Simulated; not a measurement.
A geometry optimisation was started from the structure below. [H6NSi2]− (intended: bonds 6 H–Si, 2 N–Si), torsions set: Si1-N2-Si3-H7 = 90 deg, H4-Si1-N2-Si3 = 90 deg.

```xyz
9

Si     1.4243     0.5676     0.2184
N     -0.1174     0.5477    -0.4145
Si    -1.4859    -0.3975    -0.3057
H      2.3198    -0.2121    -0.6876
H      2.1014     1.9045     0.3485
H      1.6757    -0.0263     1.5744
H     -2.4828    -0.0476     0.7644
H     -1.0682    -1.7934     0.0159
H     -2.3668    -0.5427    -1.5139
```
Charge -1, spin multiplicity 1.

The numbers are results of PBE0/def2-TZVPD, restricted as run, not measurements.

After 7 energy evaluations the energy has fallen by 3.78 kcal/mol and the intended bonds are there. The end point (C1): first-order saddle, 80i cm⁻¹. The set torsions now read 97, 86°. The lowest imaginary mode moves mainly H7, H8, H9, H6, H4.
Followed downhill from there, the structure relaxes by a further 0.41 kcal/mol and now the bonds are those of the previous point (now against before: another conformation, H–Si–N–Si torsions 61/180° against 24/36/86/97/144/156°). The end point (Cs): minimum. The set torsions now read 180, 61°.

Final geometry:
```xyz
9

Si     1.4433     0.5381     0.2066
N     -0.1995     0.5416     0.1874
Si    -1.4887    -0.4131    -0.1669
H      2.1556     0.3086    -1.1173
H      2.0399     1.8470     0.6752
H      2.1272    -0.4764     1.1099
H     -2.8201     0.2666     0.0665
H     -1.6371    -1.7050     0.6217
H     -1.6185    -0.9053    -1.6000
```

Bonds are judged by distance (1.2 times the sum of covalent radii, 1.32 for bridging hydrogen, 1.5 where pieces are held stiffly; atoms across a flat four-ring of two O, N, S or halogen bridges, and doubly bridged s-block atoms, are not joined).
